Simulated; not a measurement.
Values are calculated unless marked as measured or tabulated.
All-electron atom: C IV in 2s1 3d2 (not the ground configuration). Level of theory: Dirac Kohn-Sham, PW91, spin-unpolarised, spherical densities, point nucleus; open shells fill j = l - 1/2 first (a radial shooting solver on a logarithmic mesh with Libxc functionals).

Unscreened Slater integrals over Kohn-Sham orbitals (hartree). Large and small components are both included. Empty in this configuration: 3d5/2.

integral           value
F0(3d3/2,3d3/2)  0.42152
F2(3d3/2,3d3/2)  0.21601
F0(3d3/2,2s1/2)  0.52739
G2(3d3/2,2s1/2)  0.14841
F0(3d3/2,3d5/2)  0.42149
F2(3d3/2,3d5/2)  0.21600
G2(3d3/2,3d5/2)  0.21597
G4(3d3/2,3d5/2)  0.13923
F0(2s1/2,2s1/2)  0.87747
F0(2s1/2,3d5/2)  0.52731
G2(2s1/2,3d5/2)  0.14836
F0(3d5/2,3d5/2)  0.42145
F2(3d5/2,3d5/2)  0.21598
F4(3d5/2,3d5/2)  0.13924

Time and hardware: the calculation behind this took 0.07 s on one thread (processor not recorded).
